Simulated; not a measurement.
Ideal-gas functions of `B[SiH2]SC#N` at 800 K and 1 bar, from a frequency run at PBE0-D4/def2-TZVP.

Molar mass 101.02 g/mol, point group C1 (symmetry number 1), electronic degeneracy 1, moments of inertia 87.96, 225.356, 251.183 u Å². Harmonic wavenumbers (cm⁻¹, unscaled): 117, 134, 271, 352, 369, 411, 446, 550, 635, 687, 697, 721, 789, 885, 956, 1096, 2240, 2267, 2307, 2579, 2692.

Use S(trans) = R[1.5 ln M + 2.5 ln T − 1.1517]; rotational temperatures θ = 24.2544 K / I; S(rot) = R[ln(√π/σ · √(T³/θAθBθC)) + 1.5]; for each mode x = 1.438777 ν̃/T, S = R[x/(eˣ − 1) − ln(1 − e⁻ˣ)] and H = RT x/(eˣ − 1); 1 cm⁻¹ = 0.0119627 kJ/mol; R = 8.31446 J/(mol·K).

Problem. By hand: the entropy, in J/(mol·K).

Solution. Translation 186.9. Rotation: θ = 0.2757, 0.1076, 0.0966 K, giving 124.9. Vibration, mode by mode: 21.29, 20.17, 14.37, 12.25, 11.87, 11.01, 10.37, 8.74, 7.65, 7.07, 6.96, 6.71, 6.07, 5.28, 4.76, 3.90, 0.76, 0.73, 0.69, 0.46, 0.39, in all 161.5. Electronic 0.0. Sum 473.3 J/(mol·K).

Problem. By hand: H − E and G − E in kJ/mol, counted from the electronic energy.

Solution. Zero-point energy ½ × 21201 × 0.0119627 = 126.8; thermal vibration 65.0; translation, rotation and pV give 4 RT = 26.6. H − E = 218.4 kJ/mol, and G − E = 218.4 − 800 × 473.3/1000 = -160.2 kJ/mol.

Vibration gives 34 % of the entropy, 41.5 J/(mol·K) of it from the modes under 150 cm⁻¹: soft modes count most, and the harmonic formula is weakest for them. The sum counts one conformer and one mirror image; others add a mixing term.

Wall-clock times of runs on this molecule (9 atoms): PBE0-D4/def2-TZVP relaxation, 55 s; PBE0-D4/def2-TZVP vibrational analysis, 3.3 min. They ran on 2 threads of Arm Neoverse V1. The hosts were shared, and the program was a development build.
